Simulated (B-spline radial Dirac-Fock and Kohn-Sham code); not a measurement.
Internal conversion coefficients of Es at 476 keV

Z = 99 (einsteinium), transition energy 476 keV. Model: a Dirac-Hartree-Slater potential of the neutral atom with a Latter tail (no hole, which puts coefficients of high multipoles low close above an edge), finite nucleus with surface currents. Program: an atomic code on a B-spline grid. Subshells that would emit electrons below 1 keV are left out.

Input of the calculation (task.json; shells as n, l, electrons):

```json
{"items": [{
  "Z": 99,
  "q": 0,
  "cfg": [[1, 0, 2], [2, 0, 2], [2, 1, 6], [3, 0, 2], [3, 1, 6], [3, 2, 10], [4, 0, 2], [4, 1, 6], [4, 2, 10], [4, 3, 14], [5, 0, 2], [5, 1, 6], [5, 2, 10], [5, 3, 11], [6, 0, 2], [6, 1, 6], [7, 0, 2]],
  "A": 252,
  "rrms": 5.8505,
  "do": "conversion",
  "gamma": [476.0],
  "edges": {"K": 139099.42, "L1": 26822.28, "L2": 26007.95, "L3": 20407.86, "M1": 6953.41, "M2": 6565.54, "M3": 5246.7, "M4": 4625.04, "M5": 4368.54, "N1": 1856.54, "N2": 1674.0, "N3": 1315.6, "N4": 1023.62, "N5": 959.2, "N6": 573.07, "N7": 555.11, "O1": 428.42, "O2": 352.58, "O3": 259.87, "O4": 147.65, "O5": 133.77, "P1": 62.3}
}]}
```

Command: `python xray2_run.py task.json out`

```
subshell  electron energy (keV)        E2        E3        E4        E5        M1
       K                 336.90    0.0401    0.0995     0.224     0.484     0.414
      L1                 449.18   0.00918    0.0400     0.150     0.517    0.0763
      L2                 449.99    0.0163     0.123     0.594      2.39    0.0116
      L3                 455.59   0.00376    0.0192    0.0799     0.313  0.000267
      M1                 469.05   0.00235    0.0112    0.0448     0.163    0.0185
      M2                 469.43   0.00451    0.0352     0.176     0.730   0.00318
      M3                 470.75   0.00111   0.00579    0.0245    0.0985  7.62e-05
      M4                 471.37  1.77e-05  0.000121   0.00240    0.0270  1.97e-06
      M5                 471.63  7.28e-06  8.41e-05  0.000993   0.00778  1.32e-06
      N1                 474.14  0.000672   0.00326    0.0133    0.0492   0.00522
      N2                 474.33   0.00128    0.0101    0.0506     0.212  0.000898
      N3                 474.68  0.000319   0.00166   0.00706    0.0286  2.16e-05
      N4                 474.98  5.81e-06  3.98e-05  0.000801   0.00909  6.43e-07
      N5                 475.04  2.36e-06  2.78e-05  0.000332   0.00262  4.29e-07
      N6                 475.43  8.56e-09  6.77e-08  4.26e-07  8.69e-06  1.45e-09
      N7                 475.44  1.03e-08  3.74e-08  3.29e-07  6.16e-06  2.00e-09
   total                           0.0804     0.354      1.39      5.12     0.532
```

Question: For a pure E5 transition, what fraction of decays emits a photon?

Answer: 1/(1 + α) = 0.163 with the total α = 5.12; the total includes the outer subshells that are not listed.
